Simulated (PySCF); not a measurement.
Job file and geometry (Å, from PBE0-D3(BJ)/def2-SVP) of an NMR shielding run on SMILES C[O][Zr]([OH])([OH])[O]C, C₂H₈O₄Zr, PySCF, GIAO KT2/pcSseg-1 Zr:def2-TZVP NMR shielding, core potentials past Kr, else non-relativistic, gas phase; density fitting, a coarse starting grid and PySCF grid level 2 are the driver's defaults:

```
$ OMP_NUM_THREADS=1 python probes_run.py task.json out

{"job": {"kind": "nmr", "xc": "KT2", "basis": {"default": "pcSseg-1", "Zr": "def2-TZVP"}, "pop": false}, "charge": 0, "multiplicity": 1}
Zr     0.759572    -0.392214     0.275840
O      1.174298    -0.670459     2.139931
H      1.405424    -0.814871     3.054556
O      2.192111    -1.068038    -0.826623
H      2.897096    -1.393176    -1.381598
O      0.524301     1.493928    -0.046247
C      0.330588     2.846316    -0.230255
H      0.268646     3.379174     0.736650
H     -0.606167     3.047146    -0.782215
H      1.160100     3.296024    -0.806465
O     -0.884936    -1.297775    -0.167810
C     -2.056883    -1.976984    -0.424194
H     -2.450913    -2.460064     0.489161
H     -1.905492    -2.768548    -1.181181
H     -2.840504    -1.296572    -0.805531
```

Q: Write the output of this run.

A: 
```
coarse grid: 59064 points
cycle   1  E = -433.2191193886  dE = -3.435e+00  |g| = 2.717e+00  |ddm| = 5.397e+00
cycle   2  E = -411.9095497520  dE =  2.131e+01  |g| = 7.060e+00  |ddm| = 2.143e+01
cycle   3  E = -434.2972327306  dE = -2.239e+01  |g| = 1.723e+00  |ddm| = 2.110e+01
cycle   4  E = -434.5999168608  dE = -3.027e-01  |g| = 1.400e+00  |ddm| = 1.908e+00
cycle   5  E = -434.9661134958  dE = -3.662e-01  |g| = 3.196e-01  |ddm| = 8.182e-01
cycle   6  E = -434.9754749863  dE = -9.361e-03  |g| = 2.643e-01  |ddm| = 3.649e-01
cycle   7  E = -434.9882324622  dE = -1.276e-02  |g| = 9.035e-02  |ddm| = 1.881e-01
cycle   8  E = -434.9898321987  dE = -1.600e-03  |g| = 1.161e-02  |ddm| = 5.082e-02
cycle   9  E = -434.9898652753  dE = -3.308e-05  |g| = 2.732e-03  |ddm| = 9.762e-03
cycle  10  E = -434.9898662634  dE = -9.881e-07  |g| = 1.802e-03  |ddm| = 2.440e-03
final grid: 124632 points
cycle  11  E = -434.9897330634  dE =  4.471e-06  |g| = 5.164e-03  |ddm| = 4.182e-03
cycle  12  E = -434.9896967055  dE =  3.636e-05  |g| = 1.449e-02  |ddm| = 1.132e-02
cycle  13  E = -434.9897383634  dE = -4.166e-05  |g| = 2.146e-04  |ddm| = 8.344e-03
cycle  14  E = -434.9897383713  dE = -7.927e-09  |g| = 7.186e-05  |ddm| = 1.421e-04
cycle  15  E = -434.9897383722  dE = -9.638e-10  |g| = 1.675e-05  |ddm| = 4.619e-05
converged SCF energy = -434.9897383722

GIAO shielding tensors (ppm)
atom      isotropic    diamagn.    paramagn.     s11        s22        s33       span
  0 Zr         nan         nan         nan        nan        nan        nan        nan
  1 O      152.198     390.885    -238.687     74.040     80.449    302.106    228.066
  2 H       28.952      31.649      -2.697     22.545     22.641     41.670     19.126
  3 O      152.378     390.943    -238.565     77.563     79.759    299.812    222.249
  4 H       28.968      31.662      -2.694     22.613     22.664     41.626     19.013
  5 O      142.926     403.277    -260.351     85.672     87.745    255.361    169.689
  6 C      119.576     240.463    -120.886     87.784     87.793    183.152     95.367
  7 H       26.985      27.230      -0.245     23.588     24.753     32.614      9.027
  8 H       26.987      28.395      -1.409     23.518     24.836     32.605      9.087
  9 H       27.039      26.709       0.330     23.591     24.762     32.763      9.171
 10 O      143.201     403.322    -260.121     84.645     88.338    256.621    171.976
 11 C      119.558     240.321    -120.763     87.707     87.812    183.154     95.447
 12 H       26.975      27.055      -0.081     23.573     24.754     32.597      9.024
 13 H       27.018      26.818       0.200     23.581     24.752     32.720      9.140
 14 H       27.006      28.324      -1.318     23.516     24.832     32.668      9.152
```

Q: Turn these shieldings into chemical shifts. References, each an isolated molecule treated in the same way: ¹⁷O (σref 330.66) against H2O; TMS for ¹H (σref 31.18), ¹³C (σref 183.22).

A: Averaging equivalent atoms: O 5/10: 187.6; O 1/3: 178.4; H 7/8/9/12/13/14: 4.18; H 2/4: 2.22; C 6/11: 63.7 ppm. No reference was computed at this level for Zr. Experimental scales use liquid or dissolved standards, which lie at an offset from isolated H2O (liquid H2O: subtract about 36 ppm).

Zr is described by an effective core potential, so it has no shielding of its own here; spin–orbit effects on the atoms bonded to it, which can be large, are absent, and the values of these neighbours are rough.

Size and cost of the density-fitted run: 182 basis functions, 80 s wall time on 1 thread of an AMD EPYC, shared host; peak memory 1.2 GiB.
